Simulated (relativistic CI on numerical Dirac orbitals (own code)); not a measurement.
**Electric-dipole transitions in Lv LXVI**

Method of calculation: Dirac-Coulomb-Breit CI, orbitals from a KLI potential per configuration, a model potential for QED, unscaled Slater integrals (own radial code, finite nucleus).

Configurations in the expansion (outside the closed core [Ar] 3d10): 4s2 4p6 4d10 4f5, 4s2 4p6 4d9 4f6, 4s2 4p6 4d10 4f4 5s, 4s2 4p5 4d10 4f6, 4s2 4p6 4d10 4f3 5s2, 4s2 4p6 4d10 4f4 5p, 4s2 4p6 4d10 4f3 5s 5p, 4s 4p6 4d10 4f6, 4s2 4p6 4d9 4f4 5s2, 4s2 4p6 4d10 4f3 5s 5d, 4s2 4p6 4d10 4f3 5p2, 4s2 4p5 4d10 4f4 5s2, 4p6 4d10 4f7. Levels of other configurations are missing.

```tsv
λ vac (nm)	Lower	Upper	A (s⁻¹)	gf	Branching (%)
2.2319	4s2 4p6 4d10 4f5 4G°_5/2 [1]	4s2 4p6 4d9 4f6 4G_5/2 [311]	3.13e+11	1.40e-01	80.9
2.2375	4s2 4p6 4d10 4f5 4G°_5/2 [1]	4s2 4p6 4d9 4f6 4G_5/2 [303]	1.68e+11	7.55e-02	78.7
2.2416	4s2 4p6 4d10 4f5 4G°_5/2 [1]	4s2 4p6 4d9 4f6 4G_5/2 [295]	1.11e+12	5.00e-01	98.2
2.2545	4s2 4p6 4d10 4f5 4G°_5/2 [1]	4s2 4p6 4d9 4f6 4G_5/2 [279]	5.26e+12	2.40e+00	99.5
2.2585	4s2 4p6 4d10 4f5 4G°_5/2 [1]	4s2 4p6 4d9 4f6 4G_5/2 [274]	1.37e+12	6.29e-01	97.6
2.2689	4s2 4p6 4d10 4f5 4G°_5/2 [1]	4s2 4p6 4d9 4f6 4G_7/2 [263]	5.38e+11	3.32e-01	96.4
2.2764	4s2 4p6 4d10 4f5 4G°_5/2 [1]	4s2 4p6 4d9 4f6 4G_7/2 [257]	1.42e+11	8.82e-02	83.9
2.2780	4s2 4p6 4d10 4f5 4G°_5/2 [1]	4s2 4p6 4d9 4f6 4H_7/2 [254]	6.65e+12	4.14e+00	99.7
2.2842	4s2 4p6 4d10 4f5 4G°_5/2 [1]	4s2 4p6 4d9 4f6 4F_7/2 [248]	3.69e+11	2.31e-01	91.9
2.3352	4s2 4p6 4d10 4f5 4G°_5/2 [1]	4s2 4p6 4d9 4f6 4F_3/2 [229]	3.57e+12	1.17e+00	99.8
2.3393	4s2 4p6 4d10 4f5 4G°_7/2 [2]	4s2 4p6 4d9 4f6 4F_7/2 [392]	3.83e+11	2.51e-01	25.4
2.3398	4s2 4p6 4d10 4f5 4G°_7/2 [2]	4s2 4p6 4d9 4f6 4F_9/2 [390]	4.16e+11	3.42e-01	84.1
2.3450	4s2 4p6 4d10 4f5 4G°_7/2 [2]	4s2 4p6 4d9 4f6 4H_9/2 [385]	8.91e+11	7.34e-01	89.0
2.3478	4s2 4p6 4d10 4f5 6H°_5/2 [3]	4s2 4p6 4d9 4f6 4F_7/2 [392]	7.80e+11	5.16e-01	51.7
2.3492	4s2 4p6 4d10 4f5 4G°_7/2 [2]	4s2 4p6 4d9 4f6 4F_5/2 [382]	6.68e+11	3.32e-01	58.0
2.3524	4s2 4p6 4d10 4f5 2L°_15/2 [5]	4s2 4p6 4d9 4f6 2K_13/2 [399]	1.05e+12	1.22e+00	46.6
2.3541	4s2 4p6 4d10 4f5 6H°_5/2 [3]	4s2 4p6 4d9 4f6 2D_3/2 [384]	2.29e+11	7.60e-02	84.5
2.3578	4s2 4p6 4d10 4f5 6H°_5/2 [3]	4s2 4p6 4d9 4f6 4F_5/2 [382]	3.13e+11	1.56e-01	27.2
2.3650	4s2 4p6 4d10 4f5 4G°_7/2 [2]	4s2 4p6 4d9 4f6 4I_9/2 [372]	1.31e+11	1.10e-01	77.0
2.3653	4s2 4p6 4d10 4f5 2L°_15/2 [5]	4s2 4p6 4d9 4f6 2L_17/2 [393]	5.78e+11	8.73e-01	99.3
2.3673	4s2 4p6 4d10 4f5 6H°_5/2 [3]	4s2 4p6 4d9 4f6 4D_3/2 [376]	4.18e+11	1.40e-01	43.6
2.3694	4s2 4p6 4d10 4f5 2L°_15/2 [5]	4s2 4p6 4d9 4f6 2L_17/2 [387]	3.00e+11	4.54e-01	99.1
2.3706	4s2 4p6 4d10 4f5 4G°_7/2 [2]	4s2 4p6 4d9 4f6 4H_9/2 [368]	8.47e+11	7.14e-01	76.7
2.3706	4s2 4p6 4d10 4f5 2I°_11/2 [8]	4s2 4p6 4d9 4f6 2K_13/2 [399]	8.42e+11	9.94e-01	37.5
2.3715	4s2 4p6 4d10 4f5 2H°_9/2 [7]	4s2 4p6 4d9 4f6 2H_11/2 [395]	8.21e+11	8.30e-01	67.5
2.3726	4s2 4p6 4d10 4f5 4F°_3/2 [4]	4s2 4p6 4d9 4f6 4D_3/2 [376]	4.01e+11	1.35e-01	41.9
2.3736	4s2 4p6 4d10 4f5 4G°_7/2 [2]	4s2 4p6 4d9 4f6 4P_5/2 [364]	3.16e+11	1.60e-01	38.7
2.3746	4s2 4p6 4d10 4f5 2K°_13/2 [9]	4s2 4p6 4d9 4f6 2K_13/2 [399]	2.96e+11	3.50e-01	13.1
2.3770	4s2 4p6 4d10 4f5 2H°_9/2 [7]	4s2 4p6 4d9 4f6 4F_7/2 [392]	2.17e+11	1.47e-01	14.4
2.3790	4s2 4p6 4d10 4f5 2I°_11/2 [8]	4s2 4p6 4d9 4f6 2H_11/2 [395]	2.15e+11	2.19e-01	17.7
2.3805	4s2 4p6 4d10 4f5 2H°_9/2 [7]	4s2 4p6 4d9 4f6 2I_11/2 [386]	3.15e+11	3.21e-01	59.7
2.3824	4s2 4p6 4d10 4f5 6H°_5/2 [3]	4s2 4p6 4d9 4f6 4P_5/2 [364]	2.19e+11	1.12e-01	26.8
2.3830	4s2 4p6 4d10 4f5 2K°_13/2 [9]	4s2 4p6 4d9 4f6 2H_11/2 [395]	1.63e+11	1.67e-01	13.4
2.3855	4s2 4p6 4d10 4f5 4F°_3/2 [4]	4s2 4p6 4d9 4f6 4D_1/2 [367]	6.06e+11	1.03e-01	40.1
2.3877	4s2 4p6 4d10 4f5 2H°_9/2 [7]	4s2 4p6 4d9 4f6 4I_11/2 [381]	1.91e+11	1.96e-01	68.7
2.3878	4s2 4p6 4d10 4f5 4F°_3/2 [4]	4s2 4p6 4d9 4f6 4P_5/2 [364]	1.93e+11	9.89e-02	23.6
2.3881	4s2 4p6 4d10 4f5 2I°_11/2 [8]	4s2 4p6 4d9 4f6 2I_11/2 [386]	1.13e+11	1.16e-01	21.5
2.3993	4s2 4p6 4d10 4f5 4D°_1/2 [6]	4s2 4p6 4d9 4f6 4D_1/2 [367]	8.74e+11	1.51e-01	57.7
2.4056	4s2 4p6 4d10 4f5 2H°_9/2 [7]	4s2 4p6 4d9 4f6 2H_11/2 [371]	2.94e+11	3.06e-01	68.1
2.4075	4s2 4p6 4d10 4f5 4F°_3/2 [4]	4s2 4p6 4d9 4f6 4F_3/2 [345]	2.24e+11	7.79e-02	43.0
2.4094	4s2 4p6 4d10 4f5 2H°_9/2 [7]	4s2 4p6 4d9 4f6 4H_9/2 [368]	1.31e+11	1.14e-01	11.9
2.4137	4s2 4p6 4d10 4f5 2L°_15/2 [5]	4s2 4p6 4d9 4f6 4K_17/2 [351]	1.72e+11	2.70e-01	90.9
2.4234	4s2 4p6 4d10 4f5 2I°_11/2 [8]	4s2 4p6 4d9 4f6 2I_13/2 [360]	1.52e+11	1.87e-01	55.1
2.4449	4s2 4p6 4d10 4f5 2L°_15/2 [5]	4s2 4p6 4d9 4f6 4K_17/2 [325]	1.22e+11	1.97e-01	89.8
2.4474	4s2 4p6 4d10 4f5 2I°_11/2 [8]	4s2 4p6 4d9 4f6 4I_13/2 [342]	9.53e+10	1.20e-01	72.3
```

Terms are leading LS components. Brackets give the number of a level in order of energy, since labels repeat. The list gives strong lines, with weight on those to low levels, without lines whose two gauges differ by over a factor of 2.5, among the lowest 400 of 9793 levels, so that lines to higher ones, which can be the strongest, are missing. Levels whose partners in the same complex of configurations lie outside the list can be far off, and so can their lines. Rates are taken at the computed energies, electric ones in the length gauge.

At this charge energies of transitions that change n are usually good to better than 1 %, and those within a shell (Δn = 0) to a few per cent.

LS names give the leading component of a level, which can be under half, so a name can repeat, a term be missing and a line seem to break the LS rules.

Timing: the run behind this needed 9.5 s of wall time on one thread (processor not recorded).
